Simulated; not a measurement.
Someone meant to run PBE/STO-3G on germanium monotelluride (GeTe), singlet, at a GFN2-xTB geometry (all electrons, no relativity).

Here is a job for the program.
Input:
```yaml
crystal:
  periodic: [false, false, false]
  atoms:
    - {symbol: Ge, position_ang: [-0.00000000, -0.00000000, -1.45814979]}
    - {symbol: Te, position_ang: [0.00000000, 0.00000000, 0.89732295]}
basis:
  gaussian:
    orbitals: STO-3G
hamiltonian:
  xc: pbe
magnetization: {spin_polarized: true, initial_magnetization: 1}
```

The log (banner, timings and long lists left out):

```
Error: a molecule whose nuclei and cores have a total charge of 84 cannot have a net charge of 0 together with 1 unpaired electrons
```

What went wrong, and how is it mended?

initial_magnetization was given the multiplicity, not the unpaired electrons. The program stops before any SCF cycle: `Error: a molecule whose nuclei and cores have a total charge of 84 cannot have a net charge of 0 together with 1 unpaired electrons`. Mend: 0.
```diff
   xc: pbe
-magnetization: {spin_polarized: true, initial_magnetization: 1}
```
The mended run converges to -8601.27829 Eh.
